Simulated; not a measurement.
Values are calculated unless marked as measured or tabulated.
Rn45+, configuration [Kr] 4d5. Code: a radial shooting solver on a logarithmic mesh with Libxc functionals. Model: Dirac Kohn-Sham, PBE, spin-unpolarised, spherical densities, finite nucleus; open shells fill j = l - 1/2 first; Fermi nuclear charge, rms radius 5.6915 fm.

Normalised radial functions P(r) = r R(r) (large component), r in bohr:

r	4s1/2	4p1/2
0.001717	0.3706	0.0682
0.002183	0.4247	0.0877
0.002775	0.4792	0.1134
0.003528	0.5298	0.1476
0.004485	0.5695	0.1930
0.005701	0.5885	0.2526
0.007247	0.5736	0.3296
0.009213	0.5091	0.4264
0.01171	0.3791	0.5424
0.01489	0.1724	0.6713
0.01893	-0.1079	0.7966
0.02406	-0.4323	0.8861
0.03035	-0.7234	0.8913
0.03858	-0.8940	0.7514
0.04904	-0.8039	0.4104
0.06234	-0.3696	-0.1313
0.07925	0.3453	-0.7601
0.1007	1.0508	-1.2192
0.1281	1.2884	-1.1792
0.1628	0.7117	-0.4534
0.207	-0.5327	0.7448
0.2631	-1.7250	1.7873
0.3345	-2.0934	2.0558
0.4252	-1.5455	1.5091
0.5406	-0.7190	0.7164
0.6872	-0.2004	0.2080
0.8736	-0.0301	0.0332
1.111	-0.0021	0.0025

4s1/2: eigenvalue -2910.3 eV, 3 radial nodes at r = 0.0174, 0.0711, 0.188 bohr, <r> = 0.329 bohr, 90 % of the charge inside 0.466 bohr. 4p1/2: eigenvalue -2778.2 eV, 2 radial nodes at r = 0.0592, 0.179 bohr, <r> = 0.325 bohr, 90 % of the charge inside 0.465 bohr.

The run behind this took 0.1 s of wall time on one thread (processor not recorded).
